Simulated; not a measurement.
Neutral hassium, 108 electrons, occupied as [Rn] 5f14 6d5.75 7s2 6f0.25 (fractional occupations, a model configuration). All-electron calculation, scalar-relativistic Kohn-Sham, SCAN, spin-polarised, spherical densities, finite nucleus; open shells are filled with parallel spins first (spin-orbit coupling, left out, can overturn this in heavy ions); meta-GGA in the generalised Kohn-Sham scheme; Fermi nuclear charge, rms radius 5.97 fm (estimated from 0.836 A^(1/3) + 0.57 fm). Program: a radial shooting solver on a logarithmic mesh with Libxc functionals.

Normalised radial functions P(r) = r R(r), r in bohr:

```
   r/bohr * 7s down, o 6d up, + 6d down (the largest magnitude, 0.747, reaches the edge; | marks zero, & curves that meet)
 0.000689                             &*
 0.001028                             & *
 0.001521                             & *
 0.002251                             & *
 0.003359                             & *
 0.004971                             & *
 0.007415                             &*
  0.01097                             &
  0.01624                           * |&
  0.02423                          *  | &
  0.03586                           * |   &
  0.05307                             |*    &
  0.07917                             |   * &
   0.1172                             |&
   0.1734                      &*     |
   0.2587                      &     *|
   0.3828                             |      &*
   0.5711                           * |           &
   0.8452                *      &     |
    1.251    &                        |*
    1.866  o+                         |                    *
    2.762            &                |                      *
    4.087                     +o      |            *
    6.097                           +o|   *
    9.023                             &
    13.35                             &
    19.92                             &
    29.48                             &
    43.98                             &
    65.09                             &
    96.33                             &
```

7s down: eigenvalue -8.571 eV, 6 radial nodes at r = 0.0111, 0.0479, 0.124, 0.269, 0.551, 1.22 bohr, <r> = 2.78 bohr, 90 % of the charge inside 4.11 bohr. 6d up: eigenvalue -8.095 eV, 3 radial nodes at r = 0.125, 0.320, 0.767 bohr, <r> = 2.02 bohr, 90 % of the charge inside 3.12 bohr. 6d down: eigenvalue -6.091 eV, 3 radial nodes at r = 0.125, 0.320, 0.767 bohr, <r> = 2.06 bohr, 90 % of the charge inside 3.24 bohr.

Time and hardware: the run behind this took 1.2 s of wall time on one thread of Arm Neoverse V2. The host was shared with other jobs.
